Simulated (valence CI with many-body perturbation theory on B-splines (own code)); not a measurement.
Results of a calculation; reference values are marked as such.
Lv CIII in three bases

Level of theory: valence CI with perturbative core correlation (CI+MBPT): four valence electrons over a frozen Dirac-Fock core [Ne], a basis of 9 s, 9 p, 8 d, 6 f, 3 g, 1 h functions for each j, with the one-electron correlation potential Σ1 (screened to all orders), the two-electron term Σ2, the three-electron term Σ3, Breit, model QED; selected single and double excitations, second order for the rest, scaled by the run's own slope (own B-spline code, finite nucleus).

No measured spectrum was set against this ion. As an estimate, large intervals hold to a few tenths of a per cent, small ones and those within an open d or f shell to about a per cent. The start configuration was taken from a lighter ion of the sequence.

The reference run has the lowest level (3s^2 3p1/2^2) J=0 and an ionisation energy of 21401.8 eV. Its largest variational space holds 20000 state functions.

Levels are named by their leading jj configuration (3d3/2^4 stands for four electrons in 3d with j = 3/2), which in mixed levels can hold well under half, so a name can repeat and another be missing.

Changed runs:
A. basis 6 s, 6 p, 5 d, 3 f, 1 g
B. basis 5 s, 5 p, 4 d, 2 f

Excitation energies of the reference run in eV, and shifts in cm⁻¹:

| Level | Reference | A | B |
| --- | --- | --- | --- |
| (3s^2 3p1/2 3p3/2) J=1 | 3670.4 | +153 | -169 |
| (3s^2 3p1/2 3p3/2) J=2 | 3683.1 | +305 | +289 |
| (3s 3p1/2^2 3p3/2) J=2 | 4002.9 | +167 | -174 |
| (3s 3p1/2^2 3p3/2) J=1 | 4043.0 | +208 | +68 |
| (3s^2 3p1/2 3d3/2) J=2 | 4059.6 | +387 | +421 |
| (3s^2 3p1/2 3d3/2) J=1 | 4156.9 | +608 | +1472 |
| (3s 3p1/2^2 3d3/2) J=1 | 4402.7 | +266 | +87 |
| (3s 3p1/2^2 3d3/2) J=2 | 4417.6 | +404 | +590 |
| (3s^2 3p1/2 3d5/2) J=2 | 4736.3 | +429 | +641 |
| (3s^2 3p1/2 3d5/2) J=3 | 4741.8 | +601 | +1155 |
| (3s 3p1/2^2 3d5/2) J=3 | 5070.1 | +423 | +457 |
| (3s 3p1/2^2 3d5/2) J=2 | 5098.9 | +593 | +1190 |
| Ionisation energy (eV) | 21401.8 | -0.0021 | -0.12 |

Time and hardware: 3 timed runs behind this took 16 to 49 s of wall time each, on one thread of Arm Neoverse N1. The hosts were shared with other jobs.
